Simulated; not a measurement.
ZrCp2(OH)2 (C₁₀H₁₂O₂Zr). Charge 0, multiplicity 3. Geometry r2SCAN-D4/def2-SVP, that of the neutral singlet; atoms count from 1.

Cartesian coordinates in Å:
```
Zr -0.355 0.221 -0.310
C 0.001 -1.900 1.064
C -0.948 -2.236 0.069
C -2.138 -1.502 0.328
C -1.925 -0.721 1.491
C -0.599 -0.950 1.942
H 1.011 -2.302 1.150
H -0.788 -2.907 -0.775
H -3.040 -1.521 -0.284
H -2.641 -0.040 1.952
H -0.132 -0.494 2.816
C 1.286 2.040 -1.055
C 1.760 0.836 -1.634
C 2.168 -0.029 -0.585
C 1.971 0.659 0.647
C 1.423 1.932 0.356
H 0.862 2.892 -1.586
H 1.785 0.597 -2.698
H 2.579 -1.032 -0.706
H 2.206 0.273 1.640
H 1.120 2.686 1.083
O -0.949 -0.323 -2.138
H -0.741 0.200 -2.920
O -1.482 1.838 0.013
H -2.436 1.781 0.139
```

In the def2 sets Zr takes a core potential; there is no spin–orbit coupling. At PBE0-D4/def2-SVP a singlet of charge 0 lies 4.72 eV below the triplet at the same geometry.

(1) Estimate the Mulliken populations from the PBE0/def2-SVP orbitals of the program.

(2) Where does the spin sit?

(3) And the Mayer bond orders between bonded heavy atoms (over 0.3)?

Results:

(1) 
```tsv
atom	charge (e)	spin (α − β)	d electrons
Zr1	0.52	0.49	2.50
C2	-0.10	0.19	–
C3	-0.09	0.02	–
C4	-0.02	0.38	–
C5	-0.06	-0.01	–
C6	-0.10	0.07	–
H7	0.06	-0.01	–
H8	0.07	0.00	–
H9	0.08	-0.02	–
H10	0.06	0.00	–
H11	0.06	0.00	–
C12	-0.02	0.38	–
C13	-0.06	-0.02	–
C14	-0.10	0.08	–
C15	-0.10	0.20	–
C16	-0.10	0.03	–
H17	0.08	-0.02	–
H18	0.06	0.00	–
H19	0.06	-0.01	–
H20	0.06	-0.01	–
H21	0.07	0.00	–
O22	-0.40	0.13	–
H23	0.20	0.00	–
O24	-0.39	0.14	–
H25	0.20	0.00	–
```
Mulliken values and Mayer orders depend strongly on the basis.

(2) Summed by element: Zr 0.49, C 1.32, H -0.07, O 0.27, of 2 unpaired in all. Largest on single atoms: Zr1 0.49, C4 0.38, C12 0.38.

(3) Zr1–C3 0.32 (2.56 Å); Zr1–C16 0.32 (2.56 Å); Zr1–O22 1.16 (2.00 Å); Zr1–O24 1.16 (2.00 Å); C2–C3 1.23 (1.42 Å); C2–C6 1.08 (1.43 Å); C3–C4 1.13 (1.42 Å); C4–C5 1.09 (1.42 Å); C5–C6 1.36 (1.42 Å); C12–C13 1.10 (1.42 Å); C12–C16 1.13 (1.42 Å); C13–C14 1.36 (1.42 Å); C14–C15 1.08 (1.43 Å); C15–C16 1.22 (1.42 Å).
